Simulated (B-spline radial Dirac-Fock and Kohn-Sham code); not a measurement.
# X-ray scattering factor of Fm³⁺

System: Fm³⁺, configuration [Rn] 5f11.

The run's input, task.json:

```json
{"items": [{
  "Z": 100,
  "q": 3,
  "cfg": [[1, 0, 2], [2, 0, 2], [2, 1, 6], [3, 0, 2], [3, 1, 6], [3, 2, 10], [4, 0, 2], [4, 1, 6], [4, 2, 10], [4, 3, 14], [5, 0, 2], [5, 1, 6], [5, 2, 10], [5, 3, 11], [6, 0, 2], [6, 1, 6]],
  "A": 257,
  "rrms": 5.8852,
  "do": ["scatter"],
  "s": [0.0, 0.08, 0.1, 0.13, 0.16, 0.19, 0.24, 0.29, 0.35, 0.44, 0.53, 0.66, 0.8, 0.99, 1.21, 1.49, 1.83, 2.24, 2.75, 3.37, 4.14, 5.08, 6.24],
  "pz": [0, 0.1, 0.14, 0.2, 0.28, 0.4, 0.57, 0.81, 1.1, 1.6, 2.3, 3.2, 4.6, 6.5, 9.2, 13.0, 18.0, 26.0, 37.0, 52.0, 74.0],
  "hv_scatter": [2000, 8047.8, 10000, 17479.3, 20000, 30000, 50000, 1000000]
}]}
```

Launch: `python xray_run.py task.json out`

The computed values come from a radial atomic solver: configuration-average Dirac-Fock orbitals. f₀ is the Fourier transform of the spherical electron density, S the Waller-Hartree incoherent function, and s = sin θ/λ.

| s (Å⁻¹) | f₀ | S |
| --- | --- | --- |
| 0 | 97.000 | 0.000 |
| 0.08 | 94.822 | 2.277 |
| 0.1 | 93.662 | 3.386 |
| 0.13 | 91.559 | 5.235 |
| 0.16 | 89.112 | 7.163 |
| 0.19 | 86.427 | 9.061 |
| 0.24 | 81.688 | 12.042 |
| 0.29 | 76.934 | 14.810 |
| 0.35 | 71.544 | 17.952 |
| 0.44 | 64.452 | 22.355 |
| 0.53 | 58.553 | 26.346 |
| 0.66 | 51.678 | 31.538 |
| 0.8 | 45.804 | 36.567 |
| 0.99 | 39.551 | 42.588 |
| 1.21 | 33.919 | 48.591 |
| 1.49 | 28.177 | 54.608 |
| 1.83 | 22.611 | 59.967 |
| 2.24 | 17.869 | 65.132 |
| 2.75 | 14.497 | 70.607 |
| 3.37 | 12.182 | 75.941 |
| 4.14 | 9.826 | 80.569 |
| 5.08 | 7.396 | 84.298 |
| 6.24 | 5.613 | 87.446 |

f₀ starts at the number of electrons, 97, and has fallen to half at s ≈ 0.74 Å⁻¹. The sum of ⟨r²⟩ over the electrons is 47.83 bohr².
